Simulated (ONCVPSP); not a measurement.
Logarithmic derivatives: erbium, ONCV

- Element: Er
- Generator: ONCVPSP 4.0.1
- Type: optimised norm-conserving Vanderbilt (ONCV)
- Functional: PBE
- Relativity: scalar-relativistic
- Frozen core: [Kr] 4d10
- Valence charge: 22
- Reference configuration: 4f11 5s2 5p6 (charge +3)
- Partial waves: 5s: rc 1.95 bohr, ncon 4, nbas 7, qcut 6.5 1/bohr, 2 projectors, debl 3.6 Ha; 5p: rc 1.75 bohr, ncon 5, nbas 8, qcut 6.1 1/bohr, 3 projectors, debl 3.6 Ha; d scattering state at 0.36 Ha: rc 1.35 bohr, ncon 4, nbas 9, qcut 8.4 1/bohr, local; 4f: rc 1.35 bohr, ncon 4, nbas 8, qcut 10.3 1/bohr, 2 projectors, debl 3.6 Ha
- Local potential: the d channel
- Core correction: polynomial model core, fcfact 0.55

In the s channel the program set the typed energies aside and used -3.013, 0.050 Ha. In the d channel the program set the typed energies aside and used 0.050 Ha.

The phase is arctan(r·R′/R) of the radial function R(r), unwrapped; energies in Ha, scanned from -5 to 5 Ha. A pole is an energy at which the radial function vanishes at the test radius. The pseudo phase is shifted by a multiple of π to meet the all-electron one at the reference energy, and phase errors are pseudo minus all-electron; the curves can meet again beyond the range given. Levels narrower than the energy grid can be missing from the lists of poles.

```json
{"channel": "s", "radius (bohr)": "1.98", "reference energy (Ha)": "-3.01", "poles, all-electron": "-2.68, 4.04", "poles, pseudo": "-2.68, 3.89", "unbroken range about the reference energy with phases within 0.05 rad": "the whole range", "phase error 1 Ha above the reference energy (rad)": "-0.000"}
{"channel": "p", "radius (bohr)": "1.78", "reference energy (Ha)": "-2.03", "poles, all-electron": "-0.91", "poles, pseudo": "-0.91", "unbroken range about the reference energy with phases within 0.05 rad": "the whole range", "phase error 1 Ha above the reference energy (rad)": "-0.000"}
{"channel": "d", "radius (bohr)": "1.37", "reference energy (Ha)": "0.05", "poles, all-electron": "4.87", "poles, pseudo": "4.36", "unbroken range about the reference energy with phases within 0.05 rad": "the whole range", "phase error 1 Ha above the reference energy (rad)": "-0.004"}
{"channel": "f", "radius (bohr)": "1.37", "reference energy (Ha)": "-1.30", "poles, all-electron": "-0.89", "poles, pseudo": "-0.88", "unbroken range about the reference energy with phases within 0.05 rad": "the whole range", "phase error 1 Ha above the reference energy (rad)": "+0.003"}
```

Phases in the d channel:

```tsv
E (Ha)	all-electron	pseudo
-4.96	1.227	1.190
-4.48	1.188	1.153
-4.00	1.140	1.107
-3.52	1.078	1.045
-3.04	0.995	0.962
-2.56	0.876	0.842
-2.08	0.697	0.662
-1.60	0.419	0.387
-1.12	0.017	-0.005
-0.64	-0.430	-0.438
-0.16	-0.783	-0.784
0.32	-1.015	-1.016
0.80	-1.166	-1.169
1.28	-1.268	-1.274
1.76	-1.342	-1.350
2.24	-1.398	-1.408
2.72	-1.442	-1.454
3.20	-1.478	-1.493
3.68	-1.508	-1.527
4.16	-1.535	-1.558
4.64	-1.560	-1.587
```

Time and hardware: the ONCVPSP run behind this took 7.7 s of wall time on one thread (processor not recorded).
